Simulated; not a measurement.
## Abstraction of H: C2H6OSi + CH3Mg → C2H5OSi + MgH(CH3)

Species: C2H6OSi `C=C[SiH2]O`, singlet; CH3Mg `[CH3][Mg]`, doublet; C2H5OSi `C=C[SiH2][O]`, doublet; MgH(CH3), singlet. A radical takes H: the energy is the difference in strength between the O–H bond broken and the Mg–H bond made.

Shapes, held fixed at every level: PBE0-D4/def2-TZVP. Flexible molecules stand in one conformer, not always the lowest. Programs: an electronic-structure code. The zero-point and thermal change to 298 K, harmonic and unscaled (PBE0-D4/def2-TZVP), is -17.1 kJ/mol.

Question: Estimate ΔH(298 K) of this reaction.

Answer: The highest level, CCSD(T)/def2-TZVPP, gives ΔH(298 K) = +199.6 kJ/mol; the levels span +180.7 to +238.1. The column of differences is taken from that level and isn't an error. No measured value is set beside it here. Open shells run unrestricted unless RO is named. Correlated rows may include outer-core shells of Mg, which these sets cover unevenly.

```csv
level,kind,ΔH(298 K) (kJ/mol),less CCSD(T)/def2-TZVPP
SPW92/def2-TZVPP,LDA,+226.9,+27.3
r2SCAN-D4/def2-TZVPP,meta-GGA,+190.7,-8.9
BHLYP-D4/def2-TZVPP,global hybrid,+180.7,-18.9
wB97M-V/def2-TZVPP,range-separated hybrid,+187.4,-12.2
MP2/def2-TZVPP,perturbation theory,+238.1,+38.5
CCSD(T)/def2-SVP,coupled cluster or CI,+189.6,-10.0
CCSD(T)/def2-TZVPP,coupled cluster or CI,+199.6,0.0
```

Timing: 28 timed runs behind this (inputs of 5 to 10 atoms) took 0.3 s to 4 min of wall time each (median 7.3 s), on 2 to 4 threads of Arm Neoverse V1 (where recorded). Of these: BHLYP-D4/def2-TZVPP single point (4 runs), 0.55 to 10 s each; CCSD(T)/def2-TZVPP single point (4 runs), 2.9 s to 3.3 min each. This isn't a like-for-like benchmark. Some hosts were shared with other jobs. The program was a development build.
